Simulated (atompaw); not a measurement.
# bromine (Br): PAW (atompaw) pseudisation with PBE, scalar-relativistic reference atom.

| Quantity | Value |
| --- | --- |
| Element | Br (Z = 35) |
| Generator | atompaw 4.2.0.5 |
| Type | PAW |
| Functional | PBE |
| Relativity | scalar-relativistic |
| Frozen core | [Ar] 3d10 |
| Valence charge | 7 |
| Reference configuration | 4s2 4p3 (charge +2) |
| Partial waves | 4s (bound): rc 1.60 bohr; 4s channel at -0.1 Ry: rc 1.60 bohr; 4p (bound): rc 1.60 bohr; 4p channel at -1.7 Ry: rc 1.60 bohr; 4d channel at 0.45 Ry: rc 1.60 bohr |
| Local potential | troulliermartins scheme with l = 3 at 0 Ry, radius 1.50 bohr |
| Core correction | smooth core density matched at 0.80 bohr |
| Augmentation charge | besselshape compensation charge, radius 1.25 bohr; PAW radius 1.60 bohr; waves and projectors: custom polynom vanderbiltortho |

What the tests gave:

```json
{"Cutoffs needed": "25 Ry and 45 Ry (the cutoffs (Ry, on a coarse ladder) from which the occupation-weighted sum of valence levels, in a spherical-Bessel basis at the reference potential, stays within 10 and 1 mRy of its value at 400 Ry)", "Ghost test": "ghost states, extra bound levels that the all-electron valence spectrum of the same l lacks: s at -2704.6 eV, p at -71.4 eV; a true bound ghost makes a file unfit for plane-wave use (spherical-Bessel basis up to 400 Ry, 20 bohr box)", "Lowest eigenvalue of the overlap operator": "0.01 (s channel)", "Overlap eigenvalues printed by atompaw (projector basis)": "0.00347, 1.31, 13.3, 243, 8.78e+04", "Share of each valence orbital outside the PAW sphere": "4s 45 %, 4p 61 %"}
```

Generation and tests took about 1.7 s on one core of a shared server CPU.
